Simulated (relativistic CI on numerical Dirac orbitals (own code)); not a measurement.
# Fm⁵²⁺: computed level list

Computed by Dirac-Coulomb-Breit CI, orbitals from a KLI potential per configuration, model QED, unscaled Slater integrals (own radial code, finite nucleus).

CI space (outside the closed core [Ar] 3d10): 4s2.4p6.4d10.4f2, 4s2.4p6.4d9.4f3, 4s2.4p5.4d10.4f3, 4s2.4p6.4d10.4f.5s, 4s2.4p6.4d10.4f.5p, 4s.4p6.4d10.4f3, 4s2.4p6.4d10.5s2, 4s2.4p6.4d9.4f2.5s, 4s2.4p6.4d10.4f.5d, 4s2.4p6.4d10.5s.5p, 4s2.4p6.4d9.4f2.5p, 4s2.4p6.4d10.4f.5f, 4s2.4p6.4d10.4f.5g, 4s2.4p6.4d10.5p.5d, 4s2.4p6.4d10.4f.6s, 4s2.4p5.4d10.4f2.5s, 4s2.4p6.4d10.4f.6p, 4s2.4p6.4d10.4f.6d, 4s2.4p6.4d10.4f.6f, 4s.4p6.4d10.4f.5s2, 4s2.4p6.4d10.4f.7s, 4s.4p6.4d10.4f2.5s, 4s2.4p6.4d10.4f.7p, 4s.4p6.4d10.4f.5p2, 4s2.4p6.4d10.5p2, 4s2.4p6.4d9.5s.5p2, 4s2.4p6.4d10.5s.5d, 4s2.4p6.4d9.5s2.5d, 4p6.4d10.4f4, 4p6.4d9.4f5, 4p5.4d10.4f5, 4p6.4d9.4f4.5s, 4s2.4p6.4d10.5d2, 4s2.4p6.4d9.5s.5d2, 4p6.4d10.4f2.5s2, 4p6.4d9.4f3.5s2, 4p5.4d10.4f3.5s2, 4p6.4d10.4f.5s2.5p. Double excitations out of closed p, d and f shells are left out; levels of such configurations are missing from the list, as are those of other unlisted configurations, and high levels can miss mixing partners. These lack a partner that the ground configuration has and come out too high: 4s2.4p6.4d9.4f2.5p, 4s2.4p5.4d10.4f2.5s.

The lowest level is 4s2.4p6.4d10.4f2 3H_4, with 79 % of that term; Hund's rules for 4s2.4p6.4d10.4f2 give 3H with J = 4, in agreement.

| No. | Configuration | Term | J | E (cm⁻¹) | % | Next component (%) | jj configuration (%) |
| --- | --- | --- | --- | --- | --- | --- | --- |
| 1 | 4s2.4p6.4d10.4f2 | 3H | 4 | 0 | 79 | 19 1G | 4f5/2^2 (100) |
| 2 | 4s2.4p6.4d10.4f2 | 3F | 2 | 43436 | 68 | 28 1D | 4f5/2^2 (98) |
| 3 | 4s2.4p6.4d10.4f2 | 3P | 0 | 159364 | 73 | 27 1S | 4f5/2^2 (97) |
| 4 | 4s2.4p6.4d10.4f2 | 3H | 5 | 190042 | 100 |  | 4f5/2 4f7/2 (100) |
| 5 | 4s2.4p6.4d10.4f2 | 1G | 4 | 212090 | 43 | 39 3F | 4f5/2 4f7/2 (100) |
| 6 | 4s2.4p6.4d10.4f2 | 3F | 3 | 215415 | 100 |  | 4f5/2 4f7/2 (100) |
| 7 | 4s2.4p6.4d10.4f2 | 1I | 6 | 266392 | 63 | 37 3H | 4f5/2 4f7/2 (93) |
| 8 | 4s2.4p6.4d10.4f2 | 3P | 2 | 272465 | 50 | 25 1D | 4f5/2 4f7/2 (97) |
| 9 | 4s2.4p6.4d10.4f2 | 3P | 1 | 304780 | 100 |  | 4f5/2 4f7/2 (100) |
| 10 | 4s2.4p6.4d10.4f2 | 3H | 6 | 410582 | 63 | 37 1I | 4f7/2^2 (93) |
| 11 | 4s2.4p6.4d10.4f2 | 3F | 4 | 413269 | 59 | 38 1G | 4f7/2^2 (100) |
| 12 | 4s2.4p6.4d10.4f2 | 1D | 2 | 478460 | 47 | 46 3P | 4f7/2^2 (99) |
| 13 | 4s2.4p6.4d10.4f2 | 1S | 0 | 599984 | 73 | 27 3P | 4f7/2^2 (97) |
| 14 | 4s2.4p6.4d9.4f3 | 5H° | 4 | 2664638 | 25 | 21 3G° | 4d5/2^5 4f5/2^3 (97) |
| 15 | 4s2.4p6.4d9.4f3 | 5H° | 3 | 2671599 | 38 | 23 5G° | 4d5/2^5 4f5/2^3 (91) |
| 16 | 4s2.4p6.4d9.4f3 | 5G° | 2 | 2680823 | 70 | 26 3F° | 4d5/2^5 4f5/2^3 (92) |
| 17 | 4s2.4p6.4d9.4f3 | 3H° | 5 | 2690130 | 22 | 22 5I° | 4d5/2^5 4f5/2^3 (96) |
| 18 | 4s2.4p6.4d9.4f3 | 3L° | 7 | 2711729 | 35 | 20 3K° | 4d5/2^5 4f5/2^3 (97) |
| 19 | 4s2.4p6.4d9.4f3 | 3K° | 6 | 2712164 | 24 | 22 3I° | 4d5/2^5 4f5/2^3 (97) |
| 20 | 4s2.4p6.4d9.4f3 | 3D° | 2 | 2715790 | 28 | 17 3P° | 4d5/2^5 4f5/2^3 (95) |
| 21 | 4s2.4p6.4d9.4f3 | 3P° | 1 | 2732341 | 25 | 24 5D° | 4d5/2^5 4f5/2^3 (93) |
| 22 | 4s2.4p6.4d9.4f3 | 3G° | 4 | 2751813 | 26 | 19 3F° | 4d5/2^5 4f5/2^3 (95) |
| 23 | 4s2.4p6.4d9.4f3 | 3F° | 3 | 2768160 | 25 | 22 3D° | 4d5/2^5 4f5/2^3 (93) |
| 24 | 4s2.4p6.4d9.4f3 | 5D° | 0 | 2784766 | 57 | 38 3P° | 4d5/2^5 4f5/2^3 (88) |
| 25 | 4s2.4p6.4d9.4f3 | 5G° | 3 | 2827074 | 24 | 21 3F° | 4d5/2^5 4f5/2^3 (88) |
| 26 | 4s2.4p6.4d9.4f3 | 5H° | 5 | 2833252 | 23 | 19 3H° | 4d5/2^5 4f5/2^3 (64) |
| 27 | 4s2.4p6.4d9.4f3 | 5H° | 5 | 2840393 | 29 | 16 3G° | 4d5/2^5 4f5/2^2 4f7/2 (70) |
| 28 | 4s2.4p6.4d9.4f3 | 5D° | 1 | 2842266 | 23 | 22 3P° | 4d5/2^5 4f5/2^3 (88) |
| 29 | 4s2.4p6.4d9.4f3 | 3D° | 2 | 2852815 | 20 | 17 5F° | 4d5/2^5 4f5/2^3 (86) |
| 30 | 4s2.4p6.4d9.4f3 | 5G° | 4 | 2857119 | 22 | 17 5H° | 4d5/2^5 4f5/2^2 4f7/2 (84) |
| 31 | 4s2.4p6.4d9.4f3 | 3H° | 4 | 2860884 | 27 | 17 3F° | 4d5/2^5 4f5/2^2 4f7/2 (56) |
| 32 | 4s2.4p6.4d9.4f3 | 5I° | 6 | 2862579 | 37 | 26 5H° | 4d5/2^5 4f5/2^2 4f7/2 (93) |
| 33 | 4s2.4p6.4d9.4f3 | 5D° | 3 | 2864162 | 28 | 20 5F° | 4d5/2^5 4f5/2^2 4f7/2 (96) |
| 34 | 4s2.4p6.4d9.4f3 | 5L° | 8 | 2866701 | 48 | 28 3L° | 4d5/2^5 4f5/2^2 4f7/2 (98) |
| 35 | 4s2.4p6.4d9.4f3 | 5G° | 3 | 2867134 | 40 | 22 3G° | 4d5/2^5 4f5/2^2 4f7/2 (94) |
| 36 | 4s2.4p6.4d9.4f3 | 3H° | 4 | 2870316 | 26 | 24 5G° | 4d5/2^5 4f5/2^2 4f7/2 (56) |
| 37 | 4s2.4p6.4d9.4f3 | 5K° | 7 | 2876315 | 42 | 16 3I° | 4d5/2^5 4f5/2^2 4f7/2 (97) |
| 38 | 4s2.4p6.4d9.4f3 | 3I° | 5 | 2889065 | 31 | 24 3G° | 4d5/2^5 4f5/2^2 4f7/2 (98) |
| 39 | 4s2.4p6.4d9.4f3 | 5D° | 2 | 2894671 | 33 | 20 5P° | 4d5/2^5 4f5/2^2 4f7/2 (92) |
| 40 | 4s2.4p6.4d9.4f3 | 3F° | 3 | 2900067 | 33 | 20 3D° | 4d5/2^5 4f5/2^2 4f7/2 (91) |
| 41 | 4s2.4p6.4d9.4f3 | 3H° | 4 | 2902909 | 27 | 22 1G° | 4d5/2^5 4f5/2^2 4f7/2 (95) |
| 42 | 4s2.4p6.4d9.4f3 | 5G° | 5 | 2905088 | 30 | 22 3H° | 4d5/2^5 4f5/2^2 4f7/2 (93) |
| 43 | 4s2.4p6.4d9.4f3 | 3M° | 9 | 2906102 | 32 | 24 5L° | 4d5/2^5 4f5/2^2 4f7/2 (95) |
| 44 | 4s2.4p6.4d9.4f3 | 3H° | 6 | 2908129 | 32 | 21 3K° | 4d5/2^5 4f5/2^2 4f7/2 (96) |
| 45 | 4s2.4p6.4d9.4f3 | 3F° | 2 | 2911203 | 27 | 16 5S° | 4d5/2^5 4f5/2^2 4f7/2 (96) |
| 46 | 4s2.4p6.4d9.4f3 | 3I° | 5 | 2917151 | 24 | 24 3H° | 4d5/2^5 4f5/2^2 4f7/2 (93) |
| 47 | 4s2.4p6.4d9.4f3 | 5D° | 4 | 2917315 | 26 | 23 3F° | 4d5/2^5 4f5/2^2 4f7/2 (94) |
| 48 | 4s2.4p6.4d9.4f3 | 3M° | 10 | 2920389 | 41 | 26 3N° | 4d5/2^5 4f5/2^2 4f7/2 (96) |
| 49 | 4s2.4p6.4d9.4f3 | 3L° | 7 | 2920451 | 31 | 29 3I° | 4d5/2^5 4f5/2^2 4f7/2 (97) |
| 50 | 4s2.4p6.4d9.4f3 | 3I° | 6 | 2925095 | 25 | 24 3K° | 4d5/2^5 4f5/2^2 4f7/2 (93) |
| 51 | 4s2.4p6.4d9.4f3 | 3F° | 2 | 2926092 | 34 | 24 5G° | 4d5/2^5 4f5/2^2 4f7/2 (88) |
| 52 | 4s2.4p6.4d9.4f3 | 3I° | 7 | 2926349 | 40 | 25 3K° | 4d5/2^5 4f5/2^2 4f7/2 (91) |
| 53 | 4s2.4p6.4d9.4f3 | 5D° | 1 | 2928001 | 34 | 32 3D° | 4d5/2^5 4f5/2^2 4f7/2 (95) |
| 54 | 4s2.4p6.4d9.4f3 | 3P° | 0 | 2934321 | 47 | 33 5D° | 4d5/2^5 4f5/2^2 4f7/2 (88) |
| 55 | 4s2.4p6.4d9.4f3 | 1I° | 6 | 2935509 | 23 | 21 3H° | 4d5/2^5 4f5/2^2 4f7/2 (95) |
| 56 | 4s2.4p6.4d9.4f3 | 3L° | 8 | 2936826 | 33 | 33 3K° | 4d5/2^5 4f5/2^2 4f7/2 (95) |
| 57 | 4s2.4p6.4d9.4f3 | 3H° | 4 | 2940040 | 29 | 24 3F° | 4d5/2^5 4f5/2^2 4f7/2 (96) |
| 58 | 4s2.4p6.4d9.4f3 | 3G° | 3 | 2944953 | 23 | 19 3D° | 4d5/2^5 4f5/2^2 4f7/2 (95) |
| 59 | 4s2.4p6.4d9.4f3 | 3D° | 2 | 2951448 | 30 | 20 1D° | 4d5/2^5 4f5/2^2 4f7/2 (96) |
| 60 | 4s2.4p6.4d9.4f3 | 5H° | 6 | 2954076 | 26 | 23 3I° | 4d5/2^5 4f5/2^2 4f7/2 (94) |
| 61 | 4s2.4p6.4d9.4f3 | 3H° | 5 | 2963255 | 27 | 21 1H° | 4d5/2^5 4f5/2^2 4f7/2 (91) |
| 62 | 4s2.4p6.4d9.4f3 | 3F° | 2 | 2966512 | 40 | 19 5G° | 4d5/2^5 4f5/2^2 4f7/2 (97) |
| 63 | 4s2.4p6.4d9.4f3 | 1L° | 8 | 2970238 | 29 | 25 3K° | 4d5/2^5 4f5/2^2 4f7/2 (92) |
| 64 | 4s2.4p6.4d9.4f3 | 3D° | 1 | 2975920 | 50 | 22 5D° | 4d5/2^5 4f5/2^2 4f7/2 (97) |
| 65 | 4s2.4p6.4d9.4f3 | 3G° | 3 | 2980903 | 39 | 14 1F° | 4d5/2^5 4f5/2^2 4f7/2 (94) |
| 66 | 4s2.4p6.4d9.4f3 | 3S° | 1 | 2981095 | 28 | 18 5D° | 4d5/2^5 4f5/2^2 4f7/2 (90) |
| 67 | 4s2.4p6.4d9.4f3 | 3H° | 4 | 2984031 | 25 | 17 3G° | 4d5/2^5 4f5/2^2 4f7/2 (94) |
| 68 | 4s2.4p6.4d9.4f3 | 5I° | 6 | 2985507 | 38 | 28 3I° | 4d5/2^5 4f5/2^2 4f7/2 (95) |
| 69 | 4s2.4p6.4d9.4f3 | 5D° | 0 | 2989394 | 57 | 26 3P° | 4d5/2^5 4f5/2^2 4f7/2 (96) |
| 70 | 4s2.4p6.4d9.4f3 | 3G° | 4 | 2994171 | 18 | 17 5G° | 4d5/2^5 4f5/2^2 4f7/2 (91) |

Energies count from the lowest computed level; ° marks odd parity. Filled j subshells are mostly left out of the jj labels.

The mean weight of the leading LS term, summed over parents, in these 70 levels is 39 %, and that of the leading jj configuration (from the same eigenvectors) 92 %, so jj coupling describes them better and the LS labels are nominal.

At this charge energies of transitions that change n are usually good to better than 1 %, and those within a shell (Δn = 0) to a few per cent.

LS names give the leading component of a level, which can be under half, so a name can repeat, a term be missing and a line seem to break the LS rules.

Run time: the run behind this needed 22 s of wall time on one thread of Intel Xeon Platinum 8259CL (Skylake/Cascade Lake). The host was shared with other jobs, which can slow a run.
